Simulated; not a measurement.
HBClO, SMILES `O[B-]Cl` (charge -1, multiplicity 3).

Cartesian coordinates (Å):
```xyz
4

O     -0.8950    -0.0121     0.4287
B      0.3295     0.6430     0.1276
Cl     1.9200    -0.3540    -0.1785
H     -1.3544    -0.2770    -0.3779
```
Charge -1, spin multiplicity 3.

### Question
Give the CASSCF energy and the corrected energy for frozen-core SC-NEVPT2@CASSCF(2e,2o)/aug-cc-pVTZ // B3LYP-D3(BJ)/def2-TZVPD.

### Answer

```
Item                       Result
-------------------  ------------
CASSCF energy        -559.6756 Ha
corrected energy     -560.2014 Ha
```
